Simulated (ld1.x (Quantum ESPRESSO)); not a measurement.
# Building the TM potential for vanadium (PBEsol, scalar-relativistic).

The input file (ld1.x (Quantum ESPRESSO) 7.5):

```
&input
   title='V', zed=23., rel=1, dft='PBESOL', iswitch=3,
   config='[Ar] 3d3 4s1.5 4p0',
   nld=3, rlderiv=2.85, eminld=-5.0, emaxld=5.0, deld=0.02
 /
 &inputp
   pseudotype=2, tm=.true., lloc=2,
   nlcc=.true., new_core_ps=.true., rcore=1.05,
   file_pseudopw='V.UPF', file_wfcaegen='ae.wfc', file_wfcncgen='nc.wfc', file_beta='beta', file_chi='chi'
 /
3
4S  1  0   1.50   0.00  2.60  2.60  0.0
3P  2  1   6.00   0.00  1.50  1.50  0.0
3D  3  2   3.00   0.00  1.30  1.30  0.0
 &test
   configts(1)='3p6 3d3 4s1.5 4p0'
 /
```

Command:

```bash
ld1.x < V.in > V.out
```

Output (shortened: banner, matrices, multipoles, cross overlaps and the repeated all-electron block are left out):

```
Program LD1 v.7.5
     --------------------------- All-electron run ----------------------------

     V
     scalar relativistic calculation

     atomic number is 23.00
     dft =PBESOL   lsd =0 sic =0 latt =0  beta=0.20 tr2=1.0E-14
     Exchange-correlation= PBESOL
                           (   1   4  10   8   0   0   0)
     mesh =1181 r(mesh) = 100.93793 a.u. xmin = -7.00 dx = 0.01250
     1 Ry =  13.60569312 eV, c = 137.03599908

     n l     nl                  e(Ry)          e(Ha)          e(eV)
     1 0     1S 1( 2.00)      -394.1025      -197.0512     -5362.0376
     2 0     2S 1( 2.00)       -44.5014       -22.2507      -605.4718
     2 1     2P 1( 6.00)       -37.2182       -18.6091      -506.3790
     3 0     3S 1( 2.00)        -5.4139        -2.7069       -73.6595
     3 1     3P 1( 6.00)        -3.4969        -1.7484       -47.5776
     3 2     3D 1( 3.00)        -0.6435        -0.3218        -8.7554
     4 0     4S 1( 1.50)        -0.5675        -0.2837        -7.7209
     4 1     4P 1( 0.00)        -0.2945        -0.1473        -4.0075

     final scf error:  1.6E-15 reached in  27 iterations

     Etot =   -1895.743726 Ry,    -947.871863 Ha,  -25792.907379 eV

     Ekin =    1913.075423 Ry,     956.537711 Ha,   26028.717122 eV
     Encl =   -4508.594282 Ry,   -2254.297141 Ha,  -61342.550218 eV
     Eh   =     787.747831 Ry,     393.873916 Ha,   10717.855247 eV
     Exc  =     -87.972698 Ry,     -43.986349 Ha,   -1196.929530 eV

     normalization and overlap integrals

     s(1S/1S) =  1.000000  <r> =   0.0665  <r2> =    0.0059  r(max) =   0.0435
     s(2S/2S) =  1.000000  <r> =   0.3085  <r2> =    0.1125  r(max) =   0.2565
     s(2P/2P) =  1.000000  <r> =   0.2743  <r2> =    0.0927  r(max) =   0.2074
     s(3S/3S) =  1.000000  <r> =   0.9495  <r2> =    1.0407  r(max) =   0.8204
     s(3P/3P) =  1.000000  <r> =   1.0175  <r2> =    1.2211  r(max) =   0.8411
     s(3D/3D) =  1.000000  <r> =   1.4162  <r2> =    2.6776  r(max) =   0.8954
     s(4S/4S) =  1.000000  <r> =   3.1702  <r2> =   11.5109  r(max) =   2.6899
     s(4P/4P) =  1.000000  <r> =   4.0930  <r2> =   19.4075  r(max) =   3.3686

     ------------------------ End of All-electron run ------------------------

     --------------------- Generating NC pseudopotential ---------------------

      Generating local pot.: lloc=2, matching radius rcloc =   1.3000

      Computing core charge for nlcc:

       r > 1.05 : true rho core
      Core charge pseudized with two Bessel functions
      Integrated core pseudo-charge :   2.81

      Wfc   4S  rcut= 2.623  Using Troullier-Martins method

      Wfc   3P  rcut= 1.514  Using Troullier-Martins method

     ------------------- End of pseudopotential generation -------------------

     Computing logarithmic derivative in   2.84560
     Computing logarithmic derivative in   2.84560
     Computing the partial wave expansion
     R is outside the sphere for l=    0 j= 0.00
     R is outside the sphere for l=    1 j= 0.00
       no projector for channel:   2

     ---------------------- Testing the pseudopotential ----------------------

     V
     scalar relativistic calculation

     atomic number is 23.00   valence charge is 11.00
     dft =PBESOL   lsd =0 sic =0 latt =0  beta=0.20 tr2=1.0E-14
     mesh =1181 r(mesh) = 100.93793 xmin = -7.00 dx = 0.01250

     n l     nl             e AE (Ry)        e PS (Ry)    De AE-PS (Ry)
     2 1     3P   1( 6.00)       -3.49689       -3.49690        0.00001
     3 2     3D   1( 3.00)       -0.64351       -0.64350       -0.00000
     1 0     4S   1( 1.50)       -0.56748       -0.56748        0.00000
     3 1     4P   1( 0.00)       -0.29455       -0.29365       -0.00090

     eps = 6.4E-15  iter = 20

     Etot =   -1895.743726 Ry,    -947.871863 Ha,  -25792.907379 eV
     Etotps =   -99.563267 Ry,     -49.781634 Ha,   -1354.627263 eV

     Ekin =      58.034492 Ry,      29.017246 Ha,     789.599492 eV
     Encl =    -234.530689 Ry,    -117.265345 Ha,   -3190.952584 eV
     Ehrt =      75.089871 Ry,      37.544936 Ha,    1021.649748 eV
     Ecxc =     -18.134089 Ry,      -9.067045 Ha,    -246.726854 eV
     (Ecc =      -3.384558 Ry,      -1.692279 Ha,     -46.049261 eV)
     Epseu=      19.977147 Ry,       9.988574 Ha,     271.802934 eV

     ---------------------- End of pseudopotential test ----------------------
```

Note: ghost state, extra bound levels that the all-electron valence spectrum of the same l lacks: s at -255.3 eV. A true bound ghost makes a file unfit for plane-wave use.

Generation and configuration tests took about 2.7 s on one core of a shared server CPU.

Transferability test of the new file with ld1.x, input:

```
&input
   title='V', zed=23., rel=1, dft='PBESOL', iswitch=2,
   config='[Ar] 3d3 4s1.5 4p0'
 /
 &test
   file_pseudo='V.UPF', nconf=8,
   configts(1)='3p6 3d3 4s1.5 4p0',
   configts(2)='3p6 3d3 4s2 4p0',
   configts(3)='3p6 3d3 4s1 4p0',
   configts(4)='3p6 3d3 4s0 4p0',
   configts(5)='3p6 3d4 4s0 4p0',
   configts(6)='3p6 3d2 4s2 4p0',
   configts(7)='3p6 3d2 4s2 4p1',
   configts(8)='3p6 3d1 4s0 4p0'
 /
```

```bash
ld1.x < V.test.in > V.test.out
```

Pseudopotential blocks of its output, shortened (energy terms left out; the distinct warnings before each block abridged to one line each):

```
     ---------------------- Testing the pseudopotential ----------------------

     n l     nl             e AE (Ry)        e PS (Ry)    De AE-PS (Ry)
     2 1     3P   1( 6.00)       -3.49689       -3.49690        0.00001
     3 2     3D   1( 3.00)       -0.64351       -0.64350       -0.00000
     1 0     4S   1( 1.50)       -0.56748       -0.56748        0.00000
     3 1     4P   1( 0.00)       -0.29455       -0.29365       -0.00090

     eps = 2.7E-15  iter = 21

     Etot =   -1895.743726 Ry,    -947.871863 Ha,  -25792.907379 eV
     Etotps =   -99.563268 Ry,     -49.781634 Ha,   -1354.627267 eV

     ---------------------- End of pseudopotential test ----------------------

          ---------------------- Testing the pseudopotential ----------------------

     n l     nl             e AE (Ry)        e PS (Ry)    De AE-PS (Ry)
     2 1     3P   1( 6.00)       -3.23003       -3.23315        0.00312
     3 2     3D   1( 3.00)       -0.38100       -0.38301        0.00202
     1 0     4S   1( 2.00)       -0.34660       -0.34651       -0.00009
     3 1     4P   1( 0.00)       -0.10476       -0.10428       -0.00048

     eps = 8.7E-15  iter = 21

     Etot =   -1895.971570 Ry,    -947.985785 Ha,  -25796.007356 eV
     Etotps =   -99.791105 Ry,     -49.895552 Ha,   -1357.727149 eV
     dEtot_ae =      -0.227844 Ry
     dEtot_ps =      -0.227837 Ry,   Delta E=      -0.000007 Ry

     ---------------------- End of pseudopotential test ----------------------

          ---------------------- Testing the pseudopotential ----------------------

     n l     nl             e AE (Ry)        e PS (Ry)    De AE-PS (Ry)
     2 1     3P   1( 6.00)       -3.78986       -3.78597       -0.00389
     3 2     3D   1( 3.00)       -0.93007       -0.92751       -0.00256
     1 0     4S   1( 1.00)       -0.80127       -0.80163        0.00036
     3 1     4P   1( 0.00)       -0.50029       -0.49893       -0.00136

     eps = 5.7E-15  iter = 19

     Etot =   -1895.401986 Ry,    -947.700993 Ha,  -25788.257764 eV
     Etotps =   -99.221427 Ry,     -49.610713 Ha,   -1349.976285 eV
     dEtot_ae =       0.341740 Ry
     dEtot_ps =       0.341841 Ry,   Delta E=      -0.000100 Ry

     ---------------------- End of pseudopotential test ----------------------

          ---------------------- Testing the pseudopotential ----------------------

     n l     nl             e AE (Ry)        e PS (Ry)    De AE-PS (Ry)
     2 1     3P   1( 6.00)       -4.44263       -4.43115       -0.01148  !
     3 2     3D   1( 3.00)       -1.56314       -1.55597       -0.00716  !
     1 0     4S   1( 0.00)       -1.29150       -1.29557        0.00407
     3 1     4P   1( 0.00)       -0.93631       -0.93514       -0.00117

     eps = 9.6E-15  iter = 13

     Etot =   -1894.358087 Ry,    -947.179044 Ha,  -25774.054802 eV
     Etotps =   -98.175768 Ry,     -49.087884 Ha,   -1335.749369 eV
     dEtot_ae =       1.385639 Ry
     dEtot_ps =       1.387500 Ry,   Delta E=      -0.001861 Ry

     ---------------------- End of pseudopotential test ----------------------

          ---------------------- Testing the pseudopotential ----------------------

     n l     nl             e AE (Ry)        e PS (Ry)    De AE-PS (Ry)
     2 1     3P   1( 6.00)       -3.45740       -3.44640       -0.01100  !
     3 2     3D   1( 4.00)       -0.65780       -0.65387       -0.00393
     1 0     4S   1( 0.00)       -0.68958       -0.69700        0.00742  !
     3 1     4P   1( 0.00)       -0.41843       -0.41934        0.00090

     eps = 5.5E-15  iter = 11

     Etot =   -1895.444999 Ry,    -947.722499 Ha,  -25788.842983 eV
     Etotps =   -99.256625 Ry,     -49.628312 Ha,   -1350.455180 eV
     dEtot_ae =       0.298728 Ry
     dEtot_ps =       0.306643 Ry,   Delta E=      -0.007915 Ry

     ---------------------- End of pseudopotential test ----------------------

          BEWARE! Errors in PS-KS equations
     Warning: n=1, l=0 expected 0 nodes, found 1
     Warning: n=2, l=1 expected 0 nodes, found 1
     Warning: n=3, l=2 expected 0 nodes, found 1
     ---------------------- Testing the pseudopotential ----------------------

     n l     nl             e AE (Ry)        e PS (Ry)    De AE-PS (Ry)
     2 1     3P   1( 6.00)       -4.20250       -5.66867        1.46617  !
     3 2     3D   1( 2.00)       -1.28108       -2.70870        1.42762  !
     1 0     4S   1( 2.00)       -0.92104       -1.18422        0.26318  !
     3 1     4P   1( 0.00)       -0.58508       -0.74706        0.16199  !

     eps = 7.9E-16  iter = 50

     Etot =   -1895.163386 Ry,    -947.581693 Ha,  -25785.011448 eV
     Etotps =   -98.429930 Ry,     -49.214965 Ha,   -1339.207421 eV
     dEtot_ae =       0.580340 Ry
     dEtot_ps =       1.133338 Ry,   Delta E=      -0.552998 Ry

     ---------------------- End of pseudopotential test ----------------------

          ---------------------- Testing the pseudopotential ----------------------

     n l     nl             e AE (Ry)        e PS (Ry)    De AE-PS (Ry)
     2 1     3P   1( 6.00)       -3.69890       -3.70978        0.01088  !
     3 2     3D   1( 2.00)       -0.78132       -0.78693        0.00561  !
     1 0     4S   1( 2.00)       -0.48245       -0.47789       -0.00457
     3 1     4P   1( 1.00)       -0.19014       -0.18992       -0.00022

     eps = 3.8E-15  iter = 15

     Etot =   -1895.545078 Ry,    -947.772539 Ha,  -25790.204636 eV
     Etotps =   -99.360171 Ry,     -49.680085 Ha,   -1351.863990 eV
     dEtot_ae =       0.198648 Ry
     dEtot_ps =       0.203097 Ry,   Delta E=      -0.004449 Ry

     ---------------------- End of pseudopotential test ----------------------

          ---------------------- Testing the pseudopotential ----------------------

     n l     nl             e AE (Ry)        e PS (Ry)    De AE-PS (Ry)
     2 1     3P   1( 6.00)       -7.07582       -7.08789        0.01207  !
     3 2     3D   1( 1.00)       -4.05300       -4.05482        0.00182
     1 0     4S   1( 0.00)       -2.84595       -2.84595        0.00000
     3 1     4P   1( 0.00)       -2.33985       -2.33943       -0.00042

     eps = 7.1E-15  iter = 19

     Etot =   -1888.869164 Ry,    -944.434582 Ha,  -25699.374191 eV
     Etotps =   -92.694103 Ry,     -46.347052 Ha,   -1261.167522 eV
     dEtot_ae =       6.874563 Ry
     dEtot_ps =       6.869164 Ry,   Delta E=       0.005398 Ry

     ---------------------- End of pseudopotential test ----------------------
```
